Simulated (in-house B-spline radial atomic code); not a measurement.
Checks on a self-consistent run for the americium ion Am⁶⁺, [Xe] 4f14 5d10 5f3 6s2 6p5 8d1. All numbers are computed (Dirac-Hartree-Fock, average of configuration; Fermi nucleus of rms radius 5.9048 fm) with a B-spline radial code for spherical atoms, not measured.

| orbital | q | ε (Eh) | <1/r> | <r²> | small-component weight |
| --- | --- | --- | --- | --- | --- |
| 1s1/2 | 2 | -4630.50539 | 129.763 | 0.000239039 | 0.13722 |
| 2s1/2 | 2 | -885.49868 | 33.057 | 0.00349986 | 0.03257 |
| 2p1/2 | 2 | -854.02499 | 32.9949 | 0.0023988 | 0.032717 |
| 2p3/2 | 4 | -688.69033 | 23.6414 | 0.00355704 | 0.027304 |
| 3s1/2 | 2 | -231.69734 | 11.9963 | 0.0226277 | 0.011251 |
| 3p1/2 | 2 | -217.37023 | 11.8956 | 0.020294 | 0.011204 |
| 3p3/2 | 4 | -178.57859 | 9.42781 | 0.0263401 | 0.0096287 |
| 3d3/2 | 4 | -156.17062 | 9.3105 | 0.01974 | 0.0094831 |
| 3d5/2 | 6 | -148.50237 | 8.82819 | 0.0213408 | 0.009093 |
| 4s1/2 | 2 | -64.45551 | 5.13513 | 0.104132 | 0.0041123 |
| 4p1/2 | 2 | -57.88545 | 5.0245 | 0.103565 | 0.0040126 |
| 4p3/2 | 4 | -47.47702 | 4.20384 | 0.12932 | 0.0034479 |
| 4d3/2 | 4 | -37.03250 | 4.02025 | 0.127759 | 0.0032232 |
| 4d5/2 | 6 | -35.12634 | 3.85153 | 0.135894 | 0.0030793 |
| 5s1/2 | 2 | -17.72203 | 2.28138 | 0.441135 | 0.0013325 |
| 5p1/2 | 2 | -15.00404 | 2.17141 | 0.476207 | 0.0012389 |
| 5p3/2 | 4 | -12.43499 | 1.87426 | 0.589691 | 0.0010462 |
| 4f5/2 | 6 | -21.35160 | 3.58396 | 0.127384 | 0.0027149 |
| 4f7/2 | 8 | -20.84810 | 3.52083 | 0.131283 | 0.0026556 |
| 5d3/2 | 4 | -8.29600 | 1.66615 | 0.720297 | 0.0008582 |
| 5d5/2 | 6 | -7.89757 | 1.60275 | 0.766462 | 0.00081155 |
| 5f5/2 | 1.2857 | -3.58971 | 1.20477 | 1.32049 | 0.00048701 |
| 5f7/2 | 1.7143 | -3.53615 | 1.18403 | 1.36122 | 0.0004731 |
| 6s1/2 | 2 | -5.28641 | 1.02223 | 1.91491 | 0.00037475 |
| 6p1/2 | 1.6667 | -4.34055 | 0.946321 | 2.21226 | 0.00033183 |
| 6p3/2 | 3.3333 | -3.77329 | 0.831265 | 2.72492 | 0.00027401 |
| 8d3/2 | 0.4 | -0.84611 | 0.226326 | 38.6391 | 3.7414e-05 |
| 8d5/2 | 0.6 | -0.83503 | 0.222861 | 39.7322 | 3.6538e-05 |

Electron-electron repulsion V_ee = 10523.1121 hartree.

(1) What total energy follows from the eigenvalues?

(2) Does the Dirac virial theorem hold?

(3) What diamagnetic shielding (Lamb formula) and susceptibility (Langevin formula) do the radii give?

Answers

(1) The eigenvalues count the repulsion twice, so E = Σqε - V_ee = -19949.001 - 10523.112 = -30472.113 hartree; the run printed -30472.113.

(2) For a point nucleus E = -2c²Σq·w, with w the small-component weight. Here Σq·w = 0.81041 and c = 137.0360, so the ratio E/(-2c²Σq·w) is 1.001151; the finite nucleus accounts for the departure from 1.

(3) σ = (α²/3)Σq<1/r> = 830.776/(3·137.036²) = 14747 ppm, and χ = -0.79199×10⁻⁶·Σq<r²> = -60.27×10⁻⁶ cm³/mol with Σq<r²> = 76.098 bohr². Both are non-relativistic formulas without the paramagnetism of open shells; for so heavy an element the full relativistic shielding is larger by tens of per cent and can be twice as large.

Cost: the run behind this took 2.9 s on one thread (processor not recorded).
